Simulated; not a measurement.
The einsteinium anion Es- inside a hard spherical wall (all orbitals vanish at R), configuration held at [Rn] 5f12 7s2 and not refilled when levels cross. All-electron calculation, scalar-relativistic Kohn-Sham, PBE, spin-unpolarised, spherical densities, finite nucleus; Fermi nuclear charge, rms radius 5.85 fm (estimated from 0.836 A^(1/3) + 0.57 fm). Program: a radial shooting solver on a logarithmic mesh with Libxc functionals. Eigenvalues in eV, with the zero of energy where the potential of the charges vanishes at infinity; a dash marks a level that is unbound or too diffuse for the functional's potential to be trusted. A positive occupied level is held by the wall or, in an anion where self-interaction has pushed it up, behind a barrier. The pressure on the wall is -dE/dV.

| R (bohr) | E (hartree) | kinetic (hartree) | e(6s) | e(6p) | e(7s) | e(7p, empty) | e(6d, empty) | e(5f) | pressure (GPa) |
|---|---|---|---|---|---|---|---|---|---|
| 12 | -33794.5103 | 41066.337 | -49.204 | -16.472 | 1.096 | 3.017 | 4.043 | 4.278 | 0.0600 |
| 10 | -33794.4979 | 41066.381 | -48.498 | -15.786 | 1.585 | 3.905 | 4.965 | 4.976 | 0.233 |
| 6 | -33794.3134 | 41067.042 | -44.634 | -12.093 | 5.670 | 10.961 | 9.806 | 8.802 | 9.42 |
| 5 | -33794.0754 | 41067.897 | -42.121 | -9.798 | 9.559 | 17.435 | 13.104 | 11.351 | 35.2 |
| 3.5 | -33792.3914 | 41074.595 | -32.467 | -0.809 | 30.163 | 48.472 | 26.655 | 21.739 | 531 |
| 1.5 | -33696.5745 | 41403.719 | 149.88 | 227.89 | 555.41 | 660.77 | 326.43 | 185.14 | 291000 |

Run times: 6 timed runs behind this took 0.2 to 0.37 s of wall time each (median 0.24 s), on one thread (processor not recorded).
